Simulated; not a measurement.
Values are calculated unless marked as measured or tabulated.
Species: Nd XIV. Configuration: [Kr] 4d10 5s1. Code: a radial shooting solver on a logarithmic mesh with Libxc functionals. Model: Dirac Kohn-Sham, exchange-only LDA, spin-unpolarised, spherical densities, point nucleus.

Spin-orbit splittings of the eigenvalues, e(l+1/2) - e(l-1/2), with zeta = 2 splitting/(2l+1) and mean radii in bohr:

shell  occ.  splitting (eV)  zeta (eV)  <r> j=l-1/2  <r> j=l+1/2
2p        6           519.4      346.2      0.08426      0.09067
3p        6           103.7      69.14       0.2557       0.2682
3d       10           22.42      8.968       0.2394       0.2433
4p        6           23.99      16.00       0.6089       0.6343
4d       10           4.483      1.793       0.6643       0.6723
5p        0           6.590      4.394        1.263        1.302

Run time: the run behind this needed 0.17 s of wall time on one thread (processor not recorded).
